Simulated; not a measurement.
**C3H5B2FO: where a starting geometry ends**

The starting geometry of this gas-phase singlet was optimised with GFN2-xTB.

```yaml
atoms:
  - { symbol: C, position_ang: [-0.8042, 0.1191, -3.1690] }
  - { symbol: C, position_ang: [-0.8500, -0.4694, -1.8506] }
  - { symbol: C, position_ang: [-0.8985, -0.9601, -0.7492] }
  - { symbol: B, position_ang: [-0.9669, -1.6026, 0.6254] }
  - { symbol: B, position_ang: [1.0904, -1.5034, 2.2261] }
  - { symbol: F, position_ang: [1.9850, -2.4973, 2.1287] }
  - { symbol: O, position_ang: [0.0514, -1.5266, 1.4561] }
  - { symbol: H, position_ang: [-1.3171, 1.0807, -3.1590] }
  - { symbol: H, position_ang: [-1.2997, -0.5352, -3.8860] }
  - { symbol: H, position_ang: [0.2292, 0.2725, -3.4790] }
  - { symbol: H, position_ang: [-1.9465, -2.1645, 0.9710] }
  - { symbol: H, position_ang: [1.3026, -0.6653, 3.0237] }
```

Predict what becomes of its bonds when it is optimised with PBE-D3(BJ)/def2-SVP.

It keeps its bonds, and is `CC#CBOBF`.

The energy falls by 0.20 eV over 12 steps:

| step | E − E(last) (eV) |
| --- | --- |
| 1 | 0.199 |
| 2 | 0.028 |
| 3 | 0.007 |
| 5 | 0.001 |
| 6 | 0.000 |
| 7 | 0.000 |
| 8 | 0.000 |
| 10 | 0.000 |
| 11 | 0.000 |
| 12 | 0.000 |

Final geometry (Å):

```xyz
12

C    -0.8265    0.1379   -3.2087
C    -0.8544   -0.4618   -1.8866
C    -0.8758   -0.9684   -0.7625
B    -0.9657   -1.6095    0.6140
B     1.1442   -1.5566    2.2919
F     2.0420   -2.5463    2.3041
O     0.1076   -1.6292    1.4447
H    -1.3583    1.1130   -3.2060
H    -1.3325   -0.5104   -3.9546
H     0.2113    0.3206   -3.5571
H    -1.9954   -2.1255    1.0121
H     1.2790   -0.6161    3.0472
```

The end wasn't checked by frequencies. Run with an electronic-structure code, 27 s on 2 threads of Arm Neoverse V1, with other jobs on the host.
